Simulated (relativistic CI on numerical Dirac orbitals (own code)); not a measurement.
One change at a time: Fr70+

Base calculation: Dirac-Coulomb-Breit CI, KLI orbitals optimised for each configuration, model QED (radiative potential, 1s self-energy scaled to tabulated hydrogen-like ionisation energies), unscaled Slater integrals.

CI space (outside the closed core [Ne]): 3s²3p⁵, 3s²3p⁴3d, 3s3p⁶, 3s3p⁵3d, 3s3p⁴3d², 3p⁶3d, 3s²3p³3d4p, 3s²3p⁴4s, 3s3p⁴3d4s, 3p⁶4s, 3s²3p⁴4p, 3p⁶4p, 3s²3p⁴4d, 3s²3p⁴4f, 3s3p⁵4s, 3p⁵3d4p, 3s3p⁵4p, 3s3p⁵4d, 3s3p⁵4f, 3s²3p⁴5s, 3s²3p⁴5p, 3s²3p³4s4p, 3s²3p⁴5d, 3s²3p⁴5f, 3s²3p⁴5g, 3s3p⁴4s², 3s3p⁵5s, 3s3p⁵5p, 3s²3p³3d², 3s²3p²3d³, 3s3p³3d³, 3s²3p²3d²4s, 3s²3p²3d²4p, 3s²3p²3d²4d, 3p⁵3d², 3p⁴3d³, 3p⁴3d²4s, 3p⁴3d²4p, 3p⁴3d²4d, 3s²3p³3d4s, 3s3p³3d²4s, 3s²3p²3d4s², 3s²3p²3d4s4p, 3s²3p²3d4s4d, 3p⁵3d4s, 3p⁴3d4s², 3p⁴3d4s4p, 3p⁴3d4s4d, 3s²3p³4s², 3s3p³3d4s², 3s²3p²4s²4p, 3s²3p²4s²4d, 3s²3p³4p², 3s²3p²3d4p², 3s3p³3d4p², 3s²3p²4s4p², 3s²3p²4p³, 3s²3p²4p²4d. Double excitations out of closed p, d and f shells are left out; levels of such configurations are missing from the list, as are those of other unlisted configurations, and high levels can miss mixing partners. These lack a partner that the ground configuration has and come out too high: 3s²3p⁴4f, 3s3p⁵4p, 3s3p⁵4d, 3s3p⁵4f, 3s²3p⁴5s.

Variants: (1) configuration mixing switched off; (2) only the first 3 configurations. Shifts of the energy above 3s²3p⁵ ²P°3/2, in eV, for the lowest level and the first level of each name with at least 55 % of one term (blank where a level changes its place among those of its configuration and J or its character, or is not in the variant):

```json
{"Level": "3s²3p⁵ ²P°3/2", "Base": "0.00", "Δ(1)": "0.00", "Δ(2)": "0.00"}
{"Level": "3s²3p⁴3d ⁴F9/2", "Base": "462.84", "Δ(1)": "-3.67", "Δ(2)": "-3.67"}
{"Level": "3s²3p⁴3d ²P1/2", "Base": "473.79", "Δ(1)": "-0.37", "Δ(2)": "-2.25"}
{"Level": "3s²3p⁴3d ²D5/2", "Base": "499.41", "Δ(1)": "-2.87", "Δ(2)": "-2.87"}
{"Level": "3s²3p⁵ ²P°1/2", "Base": "768.90", "Δ(1)": "+2.24", "Δ(2)": "+2.24"}
{"Level": "3s3p⁶ ²S1/2", "Base": "1018.64", "Δ(1)": "+31.91", "Δ(2)": "-0.32"}
{"Level": "3s²3p⁴3d ⁴D1/2", "Base": "1046.58", "Δ(1)": "-3.83", "Δ(2)": "-1.42"}
{"Level": "3s²3p⁴3d ²G7/2", "Base": "1068.56", "Δ(1)": "-2.03", "Δ(2)": "-2.03"}
{"Level": "3s²3p⁴3d ²G9/2", "Base": "1235.57", "Δ(1)": "-1.82", "Δ(2)": "-1.82"}
```

At this charge energies of transitions that change n are usually good to better than 1 %, and those within a shell (Δn = 0) to a few per cent.

Ionisation energy from the two ground configurations alone: base 8641.26 eV. The NIST ASD value (theoretical) is 8640 eV.

LS names give the leading component of a level, which can be under half, so a name can repeat, a term be missing and a line seem to break the LS rules.

Run times: 3 timed runs behind this took 0.09 to 11 s of wall time each, on one thread of AMD EPYC 7B13 (Zen 3). The hosts were shared with other jobs, which can slow a run.
